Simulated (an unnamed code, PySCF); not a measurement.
The pair A = HF (SMILES F) (first 2 atoms), B = C3H6O (SMILES CC(C)=O); geometry from B3LYP-D3(BJ)/def2-TZVP.
(charge 0, multiplicity 1):
```xyz
12

F      0.54772    -0.26638     0.36995
H     -0.02770    -0.29931     1.12957
C      1.32205     0.03524     3.55423
C     -0.16223    -0.20764     3.58148
C     -0.82636    -0.27889     4.92879
O     -0.81644    -0.34044     2.56161
H      1.51328     1.06491     3.87050
H      1.82853    -0.61427     4.27082
H      1.72400    -0.11125     2.55482
H     -1.90772    -0.29614     4.81907
H     -0.49882    -1.18866     5.43980
H     -0.52008     0.56239     5.55388
```

Rows in 6-31G* carry no dispersion term and start afresh at each structure (6-31G* with six Cartesian d functions).

Programs: unnamed code; PySCF for 6-31G* rows. Values without a source in brackets are computed.

Total energies (hartree), monomers frozen at their geometry in the pair:

```tsv
structure	HF/aug-cc-pVDZ	B3LYP/6-31G*	B3LYP/def2-TZVPPD
AB	-292.0350382	-293.5969309	-293.7535098
A in the pair's basis	-100.0310270	-100.4241575	-100.4943406
B in the pair's basis	-191.9884501	-193.1574512	-193.2413941
A	-100.0305899	-100.4197917	-100.4942602
B	-191.9881493	-193.1550733	-193.2413542
```

Q: Work out the interaction energy without and with the counterpoise correction, and the superposition error, for each level.

A: 
E(AB) − E(A) − E(B), times 627.509 kcal/mol, with the monomers in their own basis and then in the pair's basis:
- HF/aug-cc-pVDZ: -10.23 uncorrected, -9.76 corrected; the monomers gain 0.46 kcal/mol from borrowed functions
- B3LYP/6-31G*: -13.85 uncorrected, -9.61 corrected; the monomers gain 4.23 kcal/mol from borrowed functions
- B3LYP/def2-TZVPPD: -11.23 uncorrected, -11.15 corrected; the monomers gain 0.08 kcal/mol from borrowed functions
